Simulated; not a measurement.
All-electron atom: Cr2+ in [Ar] 3d3 4s1 (not the ground configuration). All-electron calculation, scalar-relativistic Kohn-Sham, SCAN, spin-polarised, spherical densities, finite nucleus; open shells are filled with parallel spins first; meta-GGA in the generalised Kohn-Sham scheme; Fermi nuclear charge, rms radius 3.6452 fm. Program: a radial shooting solver on a logarithmic mesh with Libxc functionals.

Radial electron density D(r) = 4 pi r^2 rho(r):

r (bohr)  D(r) (e/bohr)  spin D(r)
0.00237          0.6467   0.000446
0.002715         0.8314   0.000573
0.003086          1.051   0.000724
0.003535          1.344   0.000925
0.004018          1.690    0.00116
0.004566          2.118    0.00146
0.005232          2.681    0.00184
0.005946          3.334    0.00228
0.006812          4.180    0.00286
0.007743          5.144    0.00351
0.0088            6.291    0.00427
0.01008           7.733    0.00522
0.01146           9.316    0.00625
0.01313           11.24    0.00748
0.01492           13.28    0.00873
0.01696           15.50     0.0100
0.01943           18.02     0.0114
0.02208           20.44     0.0126
0.0253            22.95     0.0136
0.02875           25.10     0.0141
0.03268           26.88     0.0140
0.03744           28.20     0.0131
0.04255           28.76     0.0113
0.04875           28.55    0.00832
0.05541           27.64    0.00479
0.06298           26.18   0.000987
0.07215           24.39   -0.00242
0.082             22.91   -0.00378
0.09395           22.03   -0.00155
0.1068            22.23    0.00603
0.1214            23.53     0.0209
0.139             25.91     0.0468
0.158             28.53     0.0827
0.1796            30.70      0.133
0.2058            31.57      0.205
0.2339            30.43      0.297
0.2679            27.05      0.433
0.3045            22.42      0.609
0.3461            17.40      0.848
0.3965            13.00       1.18
0.4507            10.61       1.55
0.5163            10.17       1.97
0.5868            11.15       2.33
0.667             12.46       2.60
0.7641            13.14       2.70
0.8685            12.54       2.61
0.995             10.66       2.35
1.131             8.251       2.02
1.285             5.828       1.70
1.473             3.747       1.42
1.674             2.395       1.22
1.917             1.525       1.04
2.179             1.054      0.875
2.477            0.7507      0.695
2.838            0.5062      0.493
3.225            0.3194      0.317
3.695            0.1681      0.168
4.2             0.07710     0.0771
4.773           0.02905     0.0290
5.468          0.008086    0.00809
6.215          0.001887    0.00189
7.121         0.0002979   0.000298

D(r) has 3 maxima, at r = 0.0439, 0.204, 0.764 bohr, and minima at 0.0978, 0.496 bohr, inside which lie 2.12, 10.51 electrons.

Timing: the run behind this took 0.9 s (wall time) on one thread (processor not recorded).
